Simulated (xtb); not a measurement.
xtb input (GFN2-xTB):

```bash
xtb mol.xyz --gfn 2 --sp --chrg 1 --uhf 1
```
mol.xyz:
```
2

Cs    -0.00000000    -0.00000000    -2.00479487
I      0.00000000     0.00000000     2.08044750
```

Output:

```
-----------------------------------------------------------
     |                   =====================                   |
     |                           x T B                           |
     |                   =====================                   |
     |                         S. Grimme                         |
     |          Mulliken Center for Theoretical Chemistry        |
     |                    University of Bonn                     |
      -----------------------------------------------------------

   xtb is free software: you can redistribute it and/or modify it under
   the terms of the GNU Lesser General Public License as published by
   the Free Software Foundation, either version 3 of the License, or
   (at your option) any later version.

   xtb is distributed in the hope that it will be useful,
   but WITHOUT ANY WARRANTY; without even the implied warranty of
   MERCHANTABILITY or FITNESS FOR A PARTICULAR PURPOSE.  See the
   GNU Lesser General Public License for more details.

   Cite this work as:
   * C. Bannwarth, E. Caldeweyher, S. Ehlert, A. Hansen, P. Pracht,
     J. Seibert, S. Spicher, S. Grimme, WIREs Comput. Mol. Sci., 2020, 11,
     e01493. DOI: 10.1002/wcms.1493

   for GFN2-xTB:
   * C. Bannwarth, S. Ehlert and S. Grimme., J. Chem. Theory Comput., 2019,
     15, 1652-1671. DOI: 10.1021/acs.jctc.8b01176
   for GFN1-xTB:
   * S. Grimme, C. Bannwarth, P. Shushkov, J. Chem. Theory Comput., 2017,
     13, 1989-2009. DOI: 10.1021/acs.jctc.7b00118
   for GFN0-xTB:
   * P. Pracht, E. Caldeweyher, S. Ehlert, S. Grimme, ChemRxiv, 2019, preprint.
     DOI: 10.26434/chemrxiv.8326202.v1
   for GFN-FF:
   * S. Spicher and S. Grimme, Angew. Chem. Int. Ed., 2020, 59, 15665-15673.
     DOI: 10.1002/anie.202004239

   for ALPB and GBSA implicit solvation:
   * S. Ehlert, M. Stahn, S. Spicher, S. Grimme, J. Chem. Theory Comput.,
     2021, 17, 4250-4261. DOI: 10.1021/acs.jctc.1c00471

   for ddCOSMO and CPCM-X implicit solvation:
   * M. Stahn, S. Ehlert, S. Grimme, J. Phys. Chem. A,
     2023, XX, XXXX-XXXX. DOI: 10.1021/acs.jpca.3c04382

   for DFT-D4:
   * E. Caldeweyher, C. Bannwarth and S. Grimme, J. Chem. Phys., 2017,
     147, 034112. DOI: 10.1063/1.4993215
   * E. Caldeweyher, S. Ehlert, A. Hansen, H. Neugebauer, S. Spicher,
     C. Bannwarth and S. Grimme, J. Chem. Phys., 2019, 150, 154122.
     DOI: 10.1063/1.5090222
   * E. Caldeweyher, J.-M. Mewes, S. Ehlert and S. Grimme, Phys. Chem. Chem. Phys.
     2020, 22, 8499-8512. DOI: 10.1039/D0CP00502A

   for sTDA-xTB:
   * S. Grimme and C. Bannwarth, J. Chem. Phys., 2016, 145, 054103.
     DOI: 10.1063/1.4959605

   in the mass-spec context:
   * V. Asgeirsson, C. Bauer and S. Grimme, Chem. Sci., 2017, 8, 4879.
[...]
   *** convergence criteria satisfied after 22 iterations ***

         #    Occupation            Energy/Eh            Energy/eV
      -------------------------------------------------------------
         1        2.0000           -0.9318865             -25.3579
         2        1.9601           -0.6162617             -16.7693
         3        1.5200           -0.6133159             -16.6892
         4        1.5200           -0.6133159             -16.6892 (HOMO)
         5                         -0.5040510             -13.7159 (LUMO)
         6                         -0.2840635              -7.7298
         7                         -0.2840635              -7.7298
         8                         -0.1968695              -5.3571
         9                         -0.1968695              -5.3571
       ...                                ...                  ...
        13                         -0.1323230              -3.6007
      -------------------------------------------------------------
                  HL-Gap            0.1092649 Eh            2.9733 eV
             Fermi-level           -0.5859617 Eh          -15.9448 eV

 SCC (total)                   0 d,  0 h,  0 min,  0.005 sec
 SCC setup                      ...        0 min,  0.000 sec (  3.378%)
 Dispersion                     ...        0 min,  0.000 sec (  1.089%)
 classical contributions        ...        0 min,  0.000 sec (  0.579%)
 integral evaluation            ...        0 min,  0.001 sec ( 11.792%)
 iterations                     ...        0 min,  0.003 sec ( 67.685%)
 molecular gradient             ...        0 min,  0.001 sec ( 11.601%)
 printout                       ...        0 min,  0.000 sec (  2.230%)

         :::::::::::::::::::::::::::::::::::::::::::::::::::::
         ::                     SUMMARY                     ::
         :::::::::::::::::::::::::::::::::::::::::::::::::::::
         :: total energy              -3.606851355097 Eh    ::
         :: gradient norm              0.003508991811 Eh/a0 ::
         :: HOMO-LUMO gap              2.973250029037 eV    ::
         ::.................................................::
         :: SCC energy                -3.606886945870 Eh    ::
         :: -> isotropic ES            0.150175879284 Eh    ::
         :: -> anisotropic ES         -0.001574799805 Eh    ::
         :: -> anisotropic XC          0.000715990408 Eh    ::
         :: -> dispersion             -0.000616049767 Eh    ::
         :: repulsion energy           0.000035590772 Eh    ::
         :: add. restraining           0.000000000000 Eh    ::
         :: total charge               1.000000000000 e     ::
         :::::::::::::::::::::::::::::::::::::::::::::::::::::

           -------------------------------------------------
          |                Property Printout                |
           -------------------------------------------------

    * Orbital Energies and Occupations

         #    Occupation            Energy/Eh            Energy/eV
      -------------------------------------------------------------
         1        2.0000           -0.9318865             -25.3579
         2        1.9601           -0.6162617             -16.7693
         3        1.5200           -0.6133159             -16.6892
         4        1.5200           -0.6133159             -16.6892 (HOMO)
         5                         -0.5040510             -13.7159 (LUMO)
         6                         -0.2840635              -7.7298
         7                         -0.2840635              -7.7298
Note: The following floating-point exceptions are signalling: IEEE_UNDERFLOW_FLAG IEEE_DENORMAL
normal termination of xtb
         8                         -0.1968695              -5.3571
         9                         -0.1968695              -5.3571
        10                         -0.1914746              -5.2103
        11                         -0.1914746              -5.2103
        12                         -0.1886327              -5.1330
        13                         -0.1323230              -3.6007
      -------------------------------------------------------------
                  HL-Gap            0.1092649 Eh            2.9733 eV
             Fermi-level           -0.5859617 Eh          -15.9448 eV

     #   Z          covCN         q      C6AA      α(0)
     1  55 Cs       0.628     0.815   726.554   102.213
     2  53 I        0.628     0.185   356.112    32.586

 Mol. C6AA /au·bohr⁶  :       1962.794692
 Mol. C8AA /au·bohr⁸  :     458536.304076
 Mol. α(0) /au        :        134.799161

Wiberg/Mayer (AO) data.
largest (>0.10) Wiberg bond orders for each atom

 ---------------------------------------------------------------------------
     #   Z sym  total        # sym  WBO       # sym  WBO       # sym  WBO
 ---------------------------------------------------------------------------
     1  55 Cs   0.332 --     2 I    0.332
     2  53 I    0.332 --     1 Cs   0.332
 ---------------------------------------------------------------------------

Topologies differ in total number of bonds
Writing topology from bond orders to xtbtopo.mol

molecular dipole:
                 x           y           z       tot (Debye)
 q only:        0.000       0.000      -2.357
   full:       -0.000       0.000      -2.713       6.897
molecular quadrupole (traceless):
                xx          xy          yy          xz          yz          zz
 q only:       -7.279       0.000      -7.279       0.000       0.000      14.558
  q+dip:       -8.934       0.000      -8.934       0.000       0.000      17.868
   full:       -7.866       0.000      -7.866       0.000       0.000      15.731

           -------------------------------------------------
          | TOTAL ENERGY               -3.606851355097 Eh   |
          | GRADIENT NORM               0.003508991811 Eh/α |
          | HOMO-LUMO GAP               2.973250029037 eV   |
           -------------------------------------------------

------------------------------------------------------------------------
------------------------------------------------------------------------
 total:
 SCF:
```
